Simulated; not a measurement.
Exchange energies: the exact (Fock) value of the Kohn-Sham orbitals and density-functional approximations, as 100 (|E| - |E exact|)/|E exact|, negative where the magnitude is too small. Species: Tl+ [Hg]; Rn3+ [Hg] 6p3; Rn [Rn]. Calculated with a radial shooting solver on a logarithmic mesh with Libxc functionals: non-relativistic Kohn-Sham, PBE, spin-polarised, spherical densities, point nucleus. Every spin shell is full or empty, so the densities are truly spherical. Functionals are evaluated on that one density, not self-consistently.

functional,Tl+,Rn3+,Rn
exact (hartree),-351.880,-386.539,-387.363
LDA,-3.77,-3.72,-3.72
revPBE,-0.25,-0.29,-0.30
PW86,-0.38,-0.45,-0.45
WC,-0.61,-0.64,-0.64
AM05,-3.58,-3.54,-3.54
B86b,+0.01,-0.04,-0.05
revTPSS,-0.89,-0.93,-0.93
SCAN,+0.06,+0.02,+0.02
r2SCAN,-0.17,-0.22,-0.22
MS2,-0.66,-0.70,-0.70
MVS,+0.08,+0.04,+0.04

Run times: 3 timed runs behind this took 0.27 to 0.29 s of wall time each, on one thread (processor not recorded).
